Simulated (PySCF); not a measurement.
# Correlation energy of Cf⁺ (californium, charge +1)

[Rn] 5f9 7s2, one real determinant (an excited configuration). Computed with PySCF 2.14 in cc-pVDZ-X2C (9s8p6d4f1g, 100 functions), with the spin-free X2C one-electron Hamiltonian (Gaussian nucleus). Frozen: [Xe] 4f14 5d10; 19 electrons correlated.

MP2 pair energies summed by pair of shells (mhartree):

| pair | energy | share (%) |
| --- | --- | --- |
| 5f-6p | -212.93 | 33.7 |
| 5f-5f | -175.85 | 27.9 |
| 6p-6p | -97.48 | 15.4 |
| 6p-7s | -38.29 | 6.1 |
| 5f-6s | -33.85 | 5.4 |
| 5f-7s | -26.19 | 4.1 |
| 6s-6p | -23.18 | 3.7 |
| 7s-7s | -18.12 | 2.9 |
| 6s-6s | -3.82 | 0.6 |
| 6s-7s | -1.66 | 0.3 |

Total MP2 correlation energy: -631.37 mhartree.

Same-spin part -250.67 and opposite-spin part -380.70 mhartree; SCS-MP2 scales them by 1/3 and 6/5 to -540.39 mhartree.

The reference is one real determinant that mixes LS terms of this configuration.
